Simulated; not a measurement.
Calculated with an electronic-structure code (gas phase, PBE0-D4/def2-TZVP geometries, no zero-point term in ΔE). CBS: MP2 limit from def2 TZ/QZ plus the TZ coupled-cluster correction, frozen cores. This one scheme is used for every species. Functionals use def2-TZVPP. def2 core potentials past Kr. For In outer-core shells are correlated without core-valence functions, which leaves a few kJ/mol of doubt a bond. One conformer a species, not always the lowest.

Reaction (formal exchange of groups at a B–C bond): `[SiH3]B[CH2][InH2]` + `C=N` → `N=CB[SiH3]` + `[CH3][InH2]`

`[SiH3]B[CH2][InH2]`:

```xyz
12

Si    0.347    1.649    0.151
B     0.972   -0.201    0.668
C    -0.076   -1.162    1.093
In   -0.671   -0.941   -1.150
H    -0.628    1.398   -1.017
H    -0.520    2.355    1.133
H     1.329    2.600   -0.429
H     2.084   -0.559    0.400
H    -1.041   -0.853    1.492
H     0.154   -2.204    1.316
H     0.431   -1.066   -2.454
H    -2.380   -1.017   -1.204
```

`C=N`:

```xyz
5

C     0.128    0.339    0.144
N     0.000   -0.508   -0.781
H    -0.274    0.226    1.158
H     0.676    1.261   -0.059
H    -0.530   -1.319   -0.462
```

`N=CB[SiH3]`:

Cartesian coordinates in Å:
```
N -0.109 -2.367 0.164
C 0.501 -1.306 -0.200
B 0.274 -0.047 0.684
Si -0.394 1.699 -0.078
H -0.046 -3.100 -0.545
H 1.045 -1.246 -1.155
H 0.445 -0.133 1.864
H -0.509 1.710 -1.562
H -1.736 1.991 0.501
H 0.528 2.799 0.328
```

`[CH3][InH2]`:

Cartesian coordinates in Å:
```
C -0.558 -0.195 0.818
In 0.614 0.227 -0.938
H -1.519 -0.641 0.561
H -0.011 -0.898 1.453
H -0.724 0.714 1.399
H 0.248 -0.531 -2.450
H 1.950 1.324 -0.843
```

CCSD(T)/CBS gives +19.5 kcal/mol.

(1) Another level gave +14.7 kcal/mol. Which?
A. LDA (SPW92)/def2-TZVPP
B. SCS-MP2/def2-TZVPP
C. LC-ωPBE/def2-TZVPP
D. PBE-QIDH/def2-TZVPP

Largest T1 diagnostic among the species: 0.014.

Answers

(1) C. LC-ωPBE 14.7, PBE-QIDH 17.8, LDA (SPW92) 22.0, SCS-MP2/def2-TZVPP 16.7 kcal/mol.

Leaving LDA and LC-ωPBE aside and taking each functional with its dispersion term where it has one, the values, not all of them listed here, spread over 4.6 kcal/mol, from CAM-B3LYP-D4 to PBE-D4. LDA lies +5.1 kcal/mol from PBE without D4. In def2-TZVPP, CCSD(T) changes the Hartree–Fock value by +11.6 kcal/mol (the triples alone add +2.0 kcal/mol) and MP2 changes it by +13.2 kcal/mol.

CCSD(T)/CBS has its own doubt, a few kJ/mol and more with outer-core shells, so smaller differences from it don't rank the levels.

Wall times of runs on species here (5 to 12 atoms): PBE-D4/def2-TZVPP single point (4 runs), 1.2 to 6 s each; PBE0-D4/def2-TZVPP single point (4 runs), 0.8 to 5.5 s each; CAM-B3LYP-D4/def2-TZVPP single point (4 runs), 1.2 to 7 s each; B3LYP-D4/def2-TZVPP single point (4 runs), 0.95 to 8.5 s each; CCSD(T)/def2-TZVPP single point (4 runs), 2.5 s to 2.8 min each; PBE0-D4/def2-TZVP vibrational analysis (4 runs), 11 s to 4.7 min each. They ran on 2 to 4 threads of Arm Neoverse N1 or Intel Xeon Platinum 8259CL (where recorded). Some hosts were shared with other jobs. The program was a development build.
